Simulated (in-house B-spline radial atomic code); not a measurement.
Orbital energies and mean radii along the 38-electron series, configuration 1s2 2s2 2p6 3s2 3p6 3d10 4s2 4p6 4d3/2(2). The effective charge is n√(-2ε), a non-relativistic measure. Computed with an all-electron radial atomic-structure program (B-spline basis): Dirac-Hartree-Fock, jj configuration that fills j = l - 1/2 first, finite nuclei.

| ion | Z | energy of 3p3/2 (Eh) | mean radius of 3p3/2 (bohr) | energy of 4p1/2 (Eh) | mean radius of 4p1/2 (bohr) | energy of 4d3/2 (Eh) | mean radius of 4d3/2 (bohr) | effective charge of 3p3/2 |
| --- | --- | --- | --- | --- | --- | --- | --- | --- |
| Pa53+ | 91 | -254.97 | 0.15553 | -133.76 | 0.29385 | -114.68 | 0.30543 | 67.746 |
| U54+ | 92 | -262.84 | 0.15341 | -138.54 | 0.2888 | -118.65 | 0.30061 | 68.784 |
| Np55+ | 93 | -270.84 | 0.15135 | -143.42 | 0.28387 | -122.7 | 0.29592 | 69.822 |
| Pu56+ | 94 | -278.97 | 0.14933 | -148.41 | 0.27907 | -126.82 | 0.29137 | 70.862 |
| Am57+ | 95 | -287.22 | 0.14735 | -153.51 | 0.27438 | -131 | 0.28695 | 71.902 |
| Cm58+ | 96 | -295.6 | 0.14543 | -158.72 | 0.2698 | -135.26 | 0.28266 | 72.944 |
| Bk59+ | 97 | -304.1 | 0.14355 | -164.04 | 0.26532 | -139.58 | 0.27848 | 73.986 |
| Cf60+ | 98 | -312.74 | 0.14171 | -169.48 | 0.26094 | -143.98 | 0.27441 | 75.029 |
| Es61+ | 99 | -321.5 | 0.13991 | -175.04 | 0.25666 | -148.45 | 0.27046 | 76.072 |
| Fm62+ | 100 | -330.39 | 0.13816 | -180.71 | 0.25247 | -152.99 | 0.2666 | 77.117 |
| Md63+ | 101 | -339.41 | 0.13644 | -186.51 | 0.24837 | -157.6 | 0.26285 | 78.163 |
| No64+ | 102 | -348.56 | 0.13476 | -192.44 | 0.24435 | -162.28 | 0.25919 | 79.209 |
| Lr65+ | 103 | -357.84 | 0.13311 | -198.49 | 0.24041 | -167.03 | 0.25563 | 80.257 |
| Rf66+ | 104 | -367.25 | 0.1315 | -204.67 | 0.23654 | -171.85 | 0.25215 | 81.305 |
| Db67+ | 105 | -376.79 | 0.12992 | -210.99 | 0.23275 | -176.75 | 0.24876 | 82.354 |
| Sg68+ | 106 | -386.46 | 0.12838 | -217.46 | 0.22903 | -181.72 | 0.24545 | 83.405 |

**Question.** How does the screening of 3p3/2 change?

**Answer.** Z less the effective charge goes from 23.25 at Z = 91 to 22.60 at Z = 106; as the effective charge is taken from the energy by the non-relativistic formula, relativistic binding enters this too.

Cost: 16 timed runs behind this took 0.32 to 1.1 s of wall time each (median 0.43 s), on one thread (processor not recorded).
